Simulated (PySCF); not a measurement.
BrCs, triplet, at the geometry of the source list (a higher spin typed on purpose: for a closed-shell molecule this is an excited state) (core potentials on Cs).

PySCF was given this input:
```python
from pyscf import gto, scf, dft

mol = gto.M(
    atom='''
Cs   -1.02520000   -0.71830000   -0.87230000
Br    1.02520000    0.71830000    0.87230000
''',
    basis='def2-tzvp',
    ecp={'Cs': 'def2-tzvp'},
    spin=2,
    verbose=4,
)

mf = dft.UKS(mol)
mf.xc = 'b3lyp'
mf.kernel()
```

**Question.** What nuclear repulsion energy does B3LYP/def2-TZVP (PySCF) give?

**Answer.** 54.6260 Eh

**Question.** What HOMO energy does B3LYP/def2-TZVP give?

**Answer.** -2.42 eV

**Question.** What is the computed <S^2> (B3LYP/def2-TZVP)?

**Answer.** 2.002

**Question.** Predict the dipole moment from B3LYP/def2-TZVP.

**Answer.** 1.03 D

**Question.** What Mulliken (on the basis functions themselves) charges in atom order does B3LYP/def2-TZVP give?

**Answer.** Cs1 -0.04, Br2 0.04

These values belong to the state on which the SCF converged, which isn't shown to be the lowest.
